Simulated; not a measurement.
**Abstraction of Cl: InH2Cl + Si(CH3)(SiH3)Cl → InH2 + Si(CH3)(SiH3)Cl2**

Gas-phase species: InH2Cl `[Cl][InH2]`, singlet; Si(CH3)(SiH3)Cl, doublet; InH2 `[InH2]`, doublet; Si(CH3)(SiH3)Cl2, singlet. A radical takes Cl: the energy is the difference in strength between the In–Cl bond broken and the Si–Cl bond made.

Shapes, held fixed at every level: PBE0-D4/def2-TZVP. Programs: an electronic-structure code. The zero-point and thermal change to 298 K, harmonic and unscaled (PBE0-D4/def2-TZVP), is -2.5 kJ/mol.

```csv
level,kind,ΔH(298 K) (kJ/mol),less CCSD(T)/def2-TZVPP
HF/def2-SVP,Hartree–Fock,-38.2,+9.0
HF/def2-TZVPP,Hartree–Fock,-38.6,+8.6
r2SCAN-D4/def2-TZVPP,meta-GGA,-43.0,+4.2
BHLYP-D4/def2-TZVPP,global hybrid,-49.4,-2.2
wB97M-V/def2-TZVPP,range-separated hybrid,-54.7,-7.5
wB97X-V/def2-TZVPP,range-separated hybrid,-45.8,+1.4
CCSD/def2-SVP,coupled cluster or CI,-45.2,+2.0
CCSD(T)/def2-TZVPP,coupled cluster or CI,-47.2,0.0
```

The highest level, CCSD(T)/def2-TZVPP, gives ΔH(298 K) = -47.2 kJ/mol; the levels span -54.7 to -38.2. The column of differences is taken from that level and isn't an error. No measured value is set beside it here. Open shells run unrestricted. For atoms past krypton def2 sets carry core potentials with scalar relativity. Outer-core shells of In are correlated, in sets that cover them unevenly.

Run times: 28 timed runs behind this (inputs of 3 to 11 atoms) took 0.4 s to 19 min of wall time each (median 5.5 s), on 2 to 4 threads of Arm Neoverse V1 or Arm Neoverse V2 (where recorded). Some hosts were shared with other jobs. The program was a development build.
